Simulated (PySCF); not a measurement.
Radial density of Th⁵⁸⁺ (thorium, charge +58)

TPSSh, [Ar] 3d10 4s2 4p2, high-spin 3P determinant. Computed with PySCF 2.14 in an uncontracted even-tempered set (18 s from 8.6 bohr⁻², ratio 2.5; 14 p from 11 bohr⁻², ratio 2.5; 7 d from 20 bohr⁻², ratio 2.5; 4 f from 53 bohr⁻², ratio 2.7; 4 g from 79 bohr⁻², ratio 2.7), with scalar relativity by spin-free X2C-1e.

```json
{"r (bohr)": "0.0116", "4πr²ρ (e/bohr)": "126.0", "4πr²(ρα − ρβ)": "0.5498"}
{"r (bohr)": "0.0195", "4πr²ρ (e/bohr)": "112.5", "4πr²(ρα − ρβ)": "1.4717"}
{"r (bohr)": "0.0328", "4πr²ρ (e/bohr)": "156.7", "4πr²(ρα − ρβ)": "1.9564"}
{"r (bohr)": "0.0552", "4πr²ρ (e/bohr)": "155.5", "4πr²(ρα − ρβ)": "0.1383"}
{"r (bohr)": "0.0929", "4πr²ρ (e/bohr)": "131.5", "4πr²(ρα − ρβ)": "2.6507"}
{"r (bohr)": "0.156", "4πr²ρ (e/bohr)": "123.6", "4πr²(ρα − ρβ)": "0.8173"}
{"r (bohr)": "0.263", "4πr²ρ (e/bohr)": "31.80", "4πr²(ρα − ρβ)": "7.2307"}
{"r (bohr)": "0.442", "4πr²ρ (e/bohr)": "6.201", "4πr²(ρα − ρβ)": "3.4648"}
{"r (bohr)": "0.744", "4πr²ρ (e/bohr)": "0.02407", "4πr²(ρα − ρβ)": "0.0102"}
```

Densities and radii are taken from the X2C orbitals without a picture-change correction, which distorts them close to the nucleus.

Spin-orbit coupling is strong in this species (close to jj coupling), so the high-spin LS determinant is a model state, not a physical level.
